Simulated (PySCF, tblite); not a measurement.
Isomers of C5H9NOSi. Computed values, GFN2-xTB/tblite, gas phase, harmonic and unscaled. Errors from tens to a few hundred cm⁻¹ against measured bands are possible. Modes of hydrogen on silicon can be 10 to 20 % off. One conformer each.

Electronic energies: PBE0/pcSseg-1 single points on the GFN2-xTB geometries (PySCF, gas phase).

```
                     SMILES  electronic energy, lowest = 0 (kJ/mol)
 [H]/N=C/[C@H]1OC=C[Si@H]1C                                   128.6
            N#CCO[SiH]1CCC1                                    76.8
      CC(/C=N/[SiH3])=C\C=O                                   155.3
      C=C[C@H](C#N)CO[SiH3]                                   136.0
       N#C[C@H]1CC[SiH2]OC1                                     0.0
     C=CC[C@@H](C#N)O[SiH3]                                   139.1
CO[C@@H]1C[C@@]1([SiH3])C#N                                   222.4
   C=C1[SiH2][C@@H]1NC(C)=O                                   207.4
```

Task: How do GFN2-xTB zero-point energies change the relative energies?

Result: 
| SMILES | ZPE (kJ/mol) | of it from modes above 1550 cm⁻¹ | electronic (kJ/mol) | with ZPE, lowest = 0 (kJ/mol) | lowest mode (cm⁻¹) | rings |
| --- | --- | --- | --- | --- | --- | --- |
| N#C[C@H]1CC[SiH2]OC1 | 342.5 | 165.4 | 0.0 | 0.0 | 82 | 1 |
| N#CCO[SiH]1CCC1 | 342.0 | 170.2 | 76.8 | 76.3 | 16 | 1 |
| [H]/N=C/[C@H]1OC=C[Si@H]1C | 337.5 | 179.2 | 128.6 | 123.5 | 59 | 1 |
| C=C[C@H](C#N)CO[SiH3] | 324.5 | 173.4 | 136.0 | 118.0 | 23 | 0 |
| C=CC[C@@H](C#N)O[SiH3] | 324.5 | 174.0 | 139.1 | 121.0 | 20 | 0 |
| CC(/C=N/[SiH3])=C\C=O | 319.6 | 176.7 | 155.3 | 132.3 | 37 | 0 |
| C=C1[SiH2][C@@H]1NC(C)=O | 329.2 | 178.8 | 207.4 | 194.0 | 30 | 1 |
| CO[C@@H]1C[C@@]1([SiH3])C#N | 325.6 | 163.1 | 222.4 | 205.4 | 89 | 1 |

The zero-point energies span 22.9 kJ/mol, from `CC(/C=N/[SiH3])=C\C=O` to `N#C[C@H]1CC[SiH2]OC1`. The lowest isomer stays, but the order above it changes.

Task: And how do the electronic energies of GFN2-xTB itself compare?

Result: `N#C[C@H]1CC[SiH2]OC1` 0.0; `N#CCO[SiH]1CCC1` 131.3; `[H]/N=C/[C@H]1OC=C[Si@H]1C` 234.3; `C=C[C@H](C#N)CO[SiH3]` 96.7; `C=CC[C@@H](C#N)O[SiH3]` 101.5; `CC(/C=N/[SiH3])=C\C=O` 161.2; `C=C1[SiH2][C@@H]1NC(C)=O` 263.6; `CO[C@@H]1C[C@@]1([SiH3])C#N` 213.5 kJ/mol, lowest = 0. Against the energies above, taken from the same isomer `N#C[C@H]1CC[SiH2]OC1`, the largest difference is 105.7 kJ/mol.

Task: What do entropy and thermal enthalpy add at 298.15 K and 1 bar (rigid rotor, harmonic oscillator, one conformer each)?

Result: 
```csv
SMILES,point group,symmetry number,S (J/(mol K)),H − H(0) (kJ/mol),ZPE + H − H(0) − TS (kJ/mol)
N#C[C@H]1CC[SiH2]OC1,C1,1,375.2,24.81,255.5
[H]/N=C/[C@H]1OC=C[Si@H]1C,C1,1,397.9,27.38,246.2
C=C1[SiH2][C@@H]1NC(C)=O,C1,1,422.4,29.73,233.0
CO[C@@H]1C[C@@]1([SiH3])C#N,C1,1,407.7,29.01,233.0
```

Not tabulated: `N#CCO[SiH]1CCC1` (lowest mode only 16 cm⁻¹); `C=C[C@H](C#N)CO[SiH3]` (lowest mode only 23 cm⁻¹); `C=CC[C@@H](C#N)O[SiH3]` (lowest mode only 20 cm⁻¹); `CC(/C=N/[SiH3])=C\C=O` (point group not settled).

Wall times with 17 atoms in the input: PBE0/pcSseg-1 NMR shielding in PySCF (8 runs), 32 to 81 s each. They ran on one thread of various AMD EPYC, Arm Neoverse and Intel Xeon processors. The hosts were shared with other jobs, which can slow a run.
